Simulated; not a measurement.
Dispersion coefficients C6 (hartree bohr^6) between ground-configuration atoms and ions, from the Casimir-Polder integral (3/pi) of alpha_A(iw) alpha_B(iw). Calculated with a radial shooting solver on a logarithmic mesh with Libxc functionals: scalar-relativistic Kohn-Sham, PBE, spin-polarised, spherical densities, finite nucleus; open shells are filled with parallel spins first (spin-orbit coupling, left out, can overturn this in heavy ions); Fermi nuclear charge, rms radius of each element as measured or else 0.836 A^(1/3) + 0.57 fm. Response by self-consistent Sternheimer equations with the Hartree and adiabatic LDA kernel, the relativistic mass of each level held fixed and spin-orbit coupling left out. For heavy and open-shell atoms this level of theory can miss by tens of per cent.

C6      Ta+     He     Rb     Cr    Ag+   Tc3+   Rh3+
Ta+   340.0
He    22.12  1.743
Rb    992.4  49.84   4606
Cr    428.9  24.81   1491  581.9
Ag+   137.9  10.58  324.3  157.5  64.66
Tc3+  81.06  6.582  177.1  89.28  40.05  25.28
Rh3+  73.78  6.110  157.3  80.25  37.17  23.63  22.17

Static polarisabilities (bohr^3): Ta+ ([Xe] 4f14 5d3 6s1) 39.75, He ([He]) 1.593, Rb ([Kr] 5s1) 316.1, Cr ([Ar] 3d5 4s1) 70.15, Ag+ ([Kr] 4d10) 10.82, Tc3+ ([Kr] 4d4) 5.548, Rh3+ ([Kr] 4d6) 4.830. The combination rule 2 Ca Cb / ((alpha_b/alpha_a) Ca + (alpha_a/alpha_b) Cb) gives 291.1 for Rb-Ag+, against 324.3 from the integral.

Run times: 7 timed runs behind this took 0.14 to 3.1 s of wall time each (median 1.5 s), on one thread (processor not recorded).
